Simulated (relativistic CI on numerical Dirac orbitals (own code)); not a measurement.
## Cm13+: q coefficients and field-shift factors

Calculated at this level of theory: Dirac-Coulomb-Breit CI, orbitals from a KLI potential per configuration, derivatives by finite differences, unscaled Slater integrals, QED left out (own radial code, finite nucleus).

Configuration list (outside the closed core [Xe] 4f14 5d10): 5f6s²6p², 5f³6s², 6s²6p³, 5f²6s²6p, 5f6s6p³, 5f6s²6p6d, 6s6p⁴, 5f6p⁴, 6p⁵. Double excitations out of closed p, d and f shells are left out; levels of such configurations are missing from the list, as are those of other unlisted configurations, and high levels can miss mixing partners.

With x = (α/α₀)² − 1 an excitation energy changes as ω = ω₀ + qx; K = 2q/ω₀ is the relative enhancement. Terms are leading LS components, so labels can repeat. The field-shift factor is F = δν/δ⟨r²⟩ for the transition from the lowest level.

Lowest level 5f6s²6p² ²F°5/2.

| Level | ω₀ (cm⁻¹) | q (cm⁻¹) | K | F (GHz/fm²) |
| --- | --- | --- | --- | --- |
| 5f6s²6p² ²F°7/2 | 19040.4 | 15570 | 1.64 | 3.07 |
| 5f²6s²6p ⁴I°9/2 | 71138.5 | 325400 | 9.15 | -203 |
| 6s²6p³ ²P°3/2 | 84046.9 | 125600 | 2.99 | -76.4 |
| 5f²6s²6p ⁴G°5/2 | 84842.1 | 328000 | 7.73 | -203 |
| 5f²6s²6p ⁴H°7/2 | 85564.4 | 333700 | 7.8 | -208 |
| 5f²6s²6p ⁴I°11/2 | 90831.4 | 341700 | 7.52 | -201 |
| 5f²6s²6p ⁴H°9/2 | 91831.1 | 340000 | 7.41 | -200 |
| 5f²6s²6p ⁴F°3/2 | 93005.4 | 169800 | 3.65 | -100 |
| 5f²6s²6p ⁴G°7/2 | 93980.5 | 338600 | 7.21 | -199 |
| 5f²6s²6p ⁴F°5/2 | 97256.8 | 340000 | 6.99 | -200 |
| 5f²6s²6p ⁴G°9/2 | 100683.8 | 347300 | 6.9 | -205 |
| 5f²6s²6p ⁴G°11/2 | 105241.2 | 352300 | 6.7 | -199 |
| 5f²6s²6p ²I°13/2 | 105892.7 | 348900 | 6.59 | -200 |
| 5f²6s²6p ²F°7/2 | 106431.6 | 343600 | 6.46 | -202 |
| 5f²6s²6p ²D°3/2 | 113124.8 | 307500 | 5.44 | -182 |
| 5f²6s²6p ⁴D°1/2 | 113789.1 | 334800 | 5.88 | -204 |
| 5f²6s²6p ⁴D°7/2 | 114210.0 | 352900 | 6.18 | -196 |
| 5f²6s²6p ²F°5/2 | 116267.2 | 345500 | 5.94 | -203 |
| 5f²6s²6p ⁴P°1/2 | 116767.0 | 339500 | 5.81 | -198 |
| 5f²6s²6p ²H°9/2 | 117404.1 | 357800 | 6.1 | -199 |
| 5f²6s²6p ⁴D°3/2 | 123898.3 | 337100 | 5.44 | -198 |
| 5f²6s²6p ²K°13/2 | 124236.9 | 354400 | 5.71 | -201 |
| 5f²6s²6p ²H°11/2 | 124565.5 | 350700 | 5.63 | -202 |

At this charge transitions that keep the count of f electrons are usually good to a few per cent. Terms inside the open d or f shell come out 10 to 20 % too wide with unscaled integrals. Levels and lines within the n = 5 or 6 shells can be off by up to 10 % or somewhat more, and those that change n by about 2 %, since core polarisation is missing. Levels that differ in their count of f electrons can be misplaced by several ten thousand cm⁻¹, since the correlation energy of f electrons is missing or only estimated; rates across such gaps can be off by orders of magnitude.
